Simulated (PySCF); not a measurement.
**Ionisation energy of Ac(84+) by level of theory**

Ac(84+) [He] 2s2 2p1 (2P) → Ac(85+) [He] 2s2 (1S), as a difference of total energies. Computed with PySCF 2.14 in an uncontracted even-tempered set (15 s from 70 bohr⁻², ratio 2.5; 11 p from 91 bohr⁻², ratio 2.5; 5 d from 330 bohr⁻², ratio 2.7; 4 f from 500 bohr⁻², ratio 2.7), with the spin-free X2C one-electron Hamiltonian (Gaussian nucleus). Correlated levels: nothing frozen; virtual orbitals above 40 to 60 times the deepest correlated orbital energy dropped. The calculations carry no spin-orbit coupling.

| method | ionisation energy (eV) |
| --- | --- |
| UHF | 26707.9 |
| LDA | 26693.7 |
| PBE | 26710.4 |
| PBE0 | 26710.0 |
| r2SCAN | 26715.2 |
| MN15 | 26699.1 |
| M06-L | 26714.5 |
| MP2 (all electrons) | 26708.1 |
| SCS-MP2 (all electrons) | 26707.9 |

A first-order spin-orbit estimate (lowest level to lowest level, LS coupling) adds 2061.0 eV.

For this ion Breit and QED terms and the two-electron picture change, all absent here, outweigh the differences among the correlated methods.

First order in ζ underestimates the shift of j = l − 1/2 levels at high Z.

For comparison: 29160 ± 200 eV (theoretical estimate listed by NIST; NIST Atomic Spectra Database, ionization energies).
